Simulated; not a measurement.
Gas-phase electronic energies from the program, PBE0-D4/def2-TZVP geometries. CCSD(T)/CBS is the MP2 limit (def2-TZVPP, def2-QZVPP) plus CCSD(T) − MP2 in def2-TZVPP, frozen cores. Functionals use def2-TZVPP. B3LYP here is the variant with VWN-RPA as its local correlation; programs differ in this. def2 core potentials past Kr. For Sb outer-core shells are correlated without core-valence functions, which leaves a few kJ/mol of doubt a bond. One conformer a species, not always the lowest.

`COB[SiH2][SiH3]` + `[SiH3][SbH][SiH3]` → `[SiH3]B[SiH2][SiH3]` + `C[O][SbH][SiH3]`  (redistribution)

`COB[SiH2][SiH3]`:

Z-matrix (Å, degrees):
```
C
O 1 1.416
H 1 1.093 2 111.1
H 1 1.091 2 108.7 3 -120.8
H 1 1.091 2 108.7 3 120.9
B 2 1.340 1 122.6 3 0.4
Si 6 2.021 2 118.6 1 177.4
H 6 1.208 2 119.1 1 -0.1
Si 7 2.344 6 108.4 2 -98.0
H 7 1.491 6 113.2 2 22.2
H 7 1.492 6 111.1 2 144.3
H 9 1.488 7 111.6 6 -179.5
H 9 1.489 7 110.3 6 60.1
H 9 1.489 7 110.3 6 -59.1
```

`[SiH3][SbH][SiH3]`:

Z-matrix (Å, degrees):
```
Si
Sb 1 2.570
H 1 1.487 2 109.6
H 1 1.486 2 112.5 3 121.5
H 1 1.487 2 108.1 3 -118.3
Si 2 2.570 1 90.1 3 -166.8
H 2 1.710 1 91.3 3 -75.5
H 6 1.487 2 108.1 1 -74.5
H 6 1.486 2 112.4 1 45.8
H 6 1.487 2 109.6 1 167.3
```

`[SiH3]B[SiH2][SiH3]`:

Z-matrix (Å, degrees):
```
Si
B 1 2.005
H 1 1.490 2 113.3
H 1 1.495 2 105.6 3 -117.8
H 1 1.489 2 113.5 3 124.3
Si 2 1.975 1 121.6 3 -136.1
H 2 1.197 1 118.9 3 38.5
Si 6 2.361 2 98.5 1 86.1
H 6 1.489 2 117.7 1 -158.4
H 6 1.489 2 115.0 1 -26.8
H 8 1.487 6 110.2 2 -56.9
H 8 1.487 6 110.5 2 63.2
H 8 1.488 6 109.8 2 -176.7
```

`C[O][SbH][SiH3]`:

Z-matrix (Å, degrees):
```
C
O 1 1.405
H 1 1.099 2 112.0
H 1 1.099 2 112.8 3 122.2
H 1 1.094 2 107.9 3 -118.8
Sb 2 1.981 1 117.0 3 -69.0
Si 6 2.580 2 90.6 1 162.6
H 6 1.725 2 95.8 1 72.6
H 7 1.486 6 109.5 2 74.7
H 7 1.484 6 110.7 2 -46.4
H 7 1.489 6 108.4 2 -166.9
```

```tsv
level	ΔE (eV)
r2SCAN-D4	2.15
B3LYP-D4	2.14
B3LYP	2.17
HF/def2-TZVPP	2.25
MP2/def2-TZVPP	2.31
CCSD(T)/def2-TZVPP	2.21
HF/def2-QZVPP	2.22
CCSD/CBS(def2)	2.18
```

Question: What does CCSD(T)/CBS give? (Estimate.)

Answer: the program gave: +2.17 eV. The listed levels differ from it by -0.02, -0.03, 0.00, 0.08, 0.14, 0.04, 0.05, 0.01 eV.

Largest T1 diagnostic among the species: 0.015.

From PBE to PBE0 (25 % exact exchange), in def2-TZVPP and without D4, ΔE moves by +0.10 eV.

CCSD(T)/CBS has its own doubt, a few kJ/mol and more with outer-core shells, so smaller differences from it don't rank the levels.

Wall-clock times of runs on species here (10 to 14 atoms): PBE0-D4/def2-TZVPP single point (4 runs), 3.1 to 4.1 s each; r2SCAN-D4/def2-TZVPP single point (4 runs), 4.6 to 6 s each; B3LYP-D4/def2-TZVPP single point (4 runs), 4.7 to 6.5 s each; PBE0-D4/def2-TZVP relaxation (4 runs), 19 to 68 s each; PBE0-D4/def2-TZVP vibrational analysis (2 runs), 2.1 to 2.7 min each; CCSD(T)/def2-TZVPP single point (4 runs), 1.9 to 16 min each. They ran on 4 threads of Arm Neoverse V1 or Arm Neoverse V2. The hosts were shared with other jobs. The program was a development build.
